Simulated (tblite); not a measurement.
Parent: `[CH3:1][O:2][C:3](=[O:4])[c:5]1[cH:6][p:7][cH:8][p:9][cH:10]1` with C1–O2–C3–O4 0°, O2–C3–C5–C6 3°, C6H6O2P2.

Computed geometry: GFN2-xTB, gas phase. One conformer each, not checked by frequencies here.

```
coordinate of the parent    value
                   C1–O2  1.419 Å
                   O2–C3  1.339 Å
                   C3=O4  1.206 Å
                   C3–C5  1.498 Å
                   C5–C6  1.387 Å
                   C6–P7  1.733 Å
                   P7–C8  1.730 Å
                   C8–P9  1.731 Å
                  P9–C10  1.731 Å
                  C5–C10  1.388 Å
                C1–O2–C3   116.2°
                O2–C3–O4   123.1°
                O2–C3–C5   113.0°
                O4–C3–C5   123.9°
                C3–C5–C6   118.9°
               C3–C5–C10   114.9°
               C6–C5–C10   126.2°
                C5–C6–P7   128.0°
                C6–P7–C8   102.9°
                P7–C8–P9   131.7°
               C8–P9–C10   102.6°
               C5–C10–P9   128.5°
```

How does the shared frame change in `[CH3:1][O:2][C:3](=[O:4])[c:5]1[cH:6][p:7][cH:8][p:9][c:10]1[F:11]` with C1–O2–C3–O4 -3°, O2–C3–C5–C6 141°, C6H5FO2P2? Atoms pair as C1 = C1, O2 = O2, C3 = C3, O4 = O4, C5 = C5, C6 = C10, P7 = P9, C8 = C8, P9 = P7, C10 = C6 (parent first).

```csv
parent,relative,value in the relative,change
C1–O2,C1–O2,1.420 Å,+0.001
O2–C3,O2–C3,1.330 Å,-0.009
C3=O4,C3=O4,1.204 Å,-0.002
C3–C5,C3–C5,1.502 Å,+0.004
C5–C6,C5–C10,1.386 Å,-0.001
C6–P7,C10–P9,1.745 Å,+0.012
P7–C8,P9–C8,1.726 Å,-0.004
C8–P9,C8–P7,1.731 Å,0.000
P9–C10,P7–C6,1.732 Å,+0.001
C5–C10,C5–C6,1.387 Å,-0.001
C1–O2–C3,C1–O2–C3,116.4°,+0.2
O2–C3–O4,O2–C3–O4,124.5°,+1.4
O2–C3–C5,O2–C3–C5,112.2°,-0.8
O4–C3–C5,O4–C3–C5,123.2°,-0.7
C3–C5–C6,C3–C5–C10,119.9°,+1.0
C3–C5–C10,C3–C5–C6,115.3°,+0.4
C6–C5–C10,C10–C5–C6,124.7°,-1.5
C5–C6–P7,C5–C10–P9,130.0°,+2.0
C6–P7–C8,C10–P9–C8,101.2°,-1.7
P7–C8–P9,P9–C8–P7,132.7°,+1.0
C8–P9–C10,C8–P7–C6,102.6°,0.0
C5–C10–P9,C5–C6–P7,128.7°,+0.2
```

Of the parent's bonds, C6–P7 changes most (+0.012 Å). Bonds of the relative outside the shared frame: C10–F11 1.354 Å.

Timing: of two timed runs behind this (GFN2-xTB geometry optimisation; inputs of 16 atoms), the shorter needed 0.53 s of wall time and the longer 0.56 s, on one thread of Arm Neoverse V1. The hosts were shared with other jobs.
